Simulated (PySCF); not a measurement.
Isomers of C8H14OS, mass 158.077 u with the commonest isotopes. Theory: PBE0/pcSseg-1 in PySCF (dipole) on a GFN2-xTB geometry, gas phase. One conformer each, none proved a minimum here; rigid rotors.

**Question.** Order these by rotational constant B, largest first.
A. `[CH2:1]=[CH:2][C@@H:3]([CH3:4])[O:5][C:6](=[S:7])[CH2:8][CH2:9][CH3:10]` with C1–C2–C3–C4 110°, C2–C3–O5–C6 151°, C3–O5–C6–S7 1°, O5–C6–C8–C9 104°, C6–C8–C9–C10 -66°
B. `[CH3:1][CH:2]([CH3:3])[C@@H:4]1[CH2:5][CH2:6][CH:7]=[CH:8][S@@:9]1=[O:10]` with C1–C2–C4–C5 53°, C2–C4–C5–C6 160°, C4–C5–C6–C7 49°, C5–C6–C7–C8 -11°, C7–C8–S9–O10 84°
C. `[CH3:1][S@@:2](=[O:3])[C@H:4]1[C@@H:5]2[CH2:6][CH2:7][CH2:8][CH2:9][C@H:10]12` with C1–S2–C4–C5 78°, S2–C4–C5–C6 -142°, C4–C5–C6–C7 -54°, C5–C6–C7–C8 -50°, C6–C7–C8–C9 68°
D. `[CH3:1][S@@:2](=[O:3])[C@H:4]1[CH2:5][CH2:6][C:7]2([CH2:8][CH2:9]2)[CH2:10]1` with C1–S2–C4–C5 89°, S2–C4–C5–C6 75°, C4–C5–C6–C7 31°, C5–C6–C7–C8 133°, C6–C7–C8–C9 109°

**Answer.** B (951.7 MHz), D (798.9 MHz), A (744.7 MHz), C (685.8 MHz).

**Question.** Order these by rotational constant C, largest first.
A. `[CH3:1][S@@:2](=[O:3])[C@H:4]1[CH2:5][CH2:6][C:7]2([CH2:8][CH2:9]2)[CH2:10]1` with C1–S2–C4–C5 89°, S2–C4–C5–C6 75°, C4–C5–C6–C7 31°, C5–C6–C7–C8 133°, C6–C7–C8–C9 109°
B. `[CH3:1][S@@:2](=[O:3])[C@H:4]1[C@@H:5]2[CH2:6][CH2:7][CH2:8][CH2:9][C@H:10]12` with C1–S2–C4–C5 78°, S2–C4–C5–C6 -142°, C4–C5–C6–C7 -54°, C5–C6–C7–C8 -50°, C6–C7–C8–C9 68°
C. `[CH3:1][CH:2]([CH3:3])[C@@H:4]1[CH2:5][CH2:6][CH:7]=[CH:8][S@@:9]1=[O:10]` with C1–C2–C4–C5 53°, C2–C4–C5–C6 160°, C4–C5–C6–C7 49°, C5–C6–C7–C8 -11°, C7–C8–S9–O10 84°

**Answer.** C (815.6 MHz), A (693.9 MHz), B (593.0 MHz).

**Question.** Order these by dipole moment, smallest first.
A. `[CH2:1]=[CH:2][C@@H:3]([CH3:4])[O:5][C:6](=[S:7])[CH2:8][CH2:9][CH3:10]` with C1–C2–C3–C4 110°, C2–C3–O5–C6 151°, C3–O5–C6–S7 1°, O5–C6–C8–C9 104°, C6–C8–C9–C10 -66°
B. `[CH3:1][CH:2]([CH3:3])[C@@H:4]1[CH2:5][CH2:6][CH:7]=[CH:8][S@@:9]1=[O:10]` with C1–C2–C4–C5 53°, C2–C4–C5–C6 160°, C4–C5–C6–C7 49°, C5–C6–C7–C8 -11°, C7–C8–S9–O10 84°
C. `[CH3:1][S@@:2](=[O:3])[C@H:4]1[C@@H:5]2[CH2:6][CH2:7][CH2:8][CH2:9][C@H:10]12` with C1–S2–C4–C5 78°, S2–C4–C5–C6 -142°, C4–C5–C6–C7 -54°, C5–C6–C7–C8 -50°, C6–C7–C8–C9 68°
D. `[CH3:1][S@@:2](=[O:3])[C@H:4]1[CH2:5][CH2:6][C:7]2([CH2:8][CH2:9]2)[CH2:10]1` with C1–S2–C4–C5 89°, S2–C4–C5–C6 75°, C4–C5–C6–C7 31°, C5–C6–C7–C8 133°, C6–C7–C8–C9 109°

**Answer.** A (2.32 D), D (3.68 D), B (3.91 D), C (4.23 D).

```tsv
SMILES	point group	Ia (u·Å²)	Ib (u·Å²)	Ic (u·Å²)	κ	μa (D)	μb (D)	μc (D)
C[S@@](=O)[C@H]1[C@@H]2CCCC[C@@H]21	C1	210.68	736.97	852.26	-0.90	2.96	2.78	1.19
C=C[C@@H](C)OC(=S)CCC	C1	344.64	678.62	861.60	-0.64	1.07	1.67	1.20
C[S@@](=O)[C@H]1CCC2(CC2)C1	C1	222.28	632.59	728.31	-0.87	0.34	3.67	0.02
CC(C)[C@@H]1CCC=C[S@@]1=O	C1	278.97	531.03	619.63	-0.73	0.97	2.72	2.64
```

Cost: 4 timed runs behind this (PBE0/pcSseg-1 NMR shielding; inputs of 24 atoms) took 64 s to 2.4 min of wall time each, on one thread of Intel Xeon at 2.7 GHz (where recorded). Some hosts were shared with other jobs, which can slow a run.
